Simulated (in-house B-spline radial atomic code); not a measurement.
Ionisation energies along the 13-electron series, configuration [Ne] 3s2 3p1, as differences of self-consistent energies. Dirac energy differences include first-order Breit, QED and recoil terms. NIST's values go from ground level to ground level; the uncertainty of those that are theory runs from under 0.1 % in few-electron ions to several per cent in heavy many-electron ones. Computed with a B-spline radial code for spherical atoms: Dirac-Hartree-Fock, average of the configuration, finite nuclei.

```
  ion  configuration after  ionisation energy (eV)  IE/(q+1)² (eV)  Breit and QED recoil part (eV)  tabulated value (eV)    tabulated kind  computed minus tabulated (eV)
Re62+             [Ne] 3s2                  6692.9          1.6863                         -8.1209                  6952  tabulated theory                           -259
Os63+             [Ne] 3s2                  6908.1          1.6865                         -8.5259                  7185  tabulated theory                           -277
Ir64+             [Ne] 3s2                  7127.1          1.6869                         -8.9461                  7421  tabulated theory                           -294
Pt65+             [Ne] 3s2                  7350.1          1.6873                         -9.3817                  7660  tabulated theory                           -310
Au66+             [Ne] 3s2                  7576.9          1.6879                         -9.8333                  7910  tabulated theory                           -333
Hg67+             [Ne] 3s2                  7807.6          1.6885                         -10.301                  8160  tabulated theory                           -352
Tl68+             [Ne] 3s2                  8042.4          1.6892                         -10.786                  8420  tabulated theory                           -378
Pb69+             [Ne] 3s2                  8281.1            1.69                         -11.288                  8680  tabulated theory                           -399
Bi70+             [Ne] 3s2                  8523.9          1.6909                         -11.808                  8950  tabulated theory                           -426
Po71+             [Ne] 3s2                  8770.8          1.6919                         -12.347                  9220  tabulated theory                           -449
At72+             [Ne] 3s2                       ?               ?                               ?                     ?  tabulated theory                              ?
Rn73+             [Ne] 3s2                  9277.0          1.6941                         -13.482                  9780  tabulated theory                           -503
Fr74+             [Ne] 3s2                  9536.4          1.6954                          -14.08                 10070  tabulated theory                           -534
Ra75+             [Ne] 3s2                  9800.1          1.6967                         -14.699                 10360  tabulated theory                           -560
Ac76+             [Ne] 3s2                 10068.1          1.6981                         -15.339                 10660  tabulated theory                           -592
Th77+             [Ne] 3s2                 10340.5          1.6996                         -16.001                 10970  tabulated theory                           -630
Pa78+             [Ne] 3s2                       ?               ?                               ?                     ?  tabulated theory                              ?
 U79+             [Ne] 3s2                 10898.6          1.7029                         -17.397                 11600  tabulated theory                           -701
Np80+             [Ne] 3s2                 11184.4          1.7047                         -18.131                 11930  tabulated theory                           -746
Pu81+             [Ne] 3s2                       ?               ?                               ?                     ?  tabulated theory                              ?
Am82+             [Ne] 3s2                 11769.9          1.7085                         -19.676                 12600  tabulated theory                           -830
```

Fill in the row of At72+.

ionisation energy (eV): 9021.8; IE/(q+1)² (eV): 1.693; Breit and QED recoil part (eV): -12.905; tabulated value (eV): 9500; computed minus tabulated (eV): -478.

Fill in the row of Pa78+.

ionisation energy (eV): 10617.3; IE/(q+1)² (eV): 1.7012; Breit and QED recoil part (eV): -16.687; tabulated value (eV): 11290; computed minus tabulated (eV): -673.

Fill in the row of Pu81+.

ionisation energy (eV): 11474.8; IE/(q+1)² (eV): 1.7065; Breit and QED recoil part (eV): -18.89; tabulated value (eV): 12260; computed minus tabulated (eV): -785.

Where a p, d or f electron is removed, the computed value is a mean over both j, so part of the spin-orbit splitting enters the gap to the tabulated one, beside averaging over terms, missing correlation and the tabulated value's own uncertainty.

Time and hardware: 42 timed runs behind this needed 0.23 to 0.78 s of wall time each (median 0.42 s), on one thread (processor not recorded).
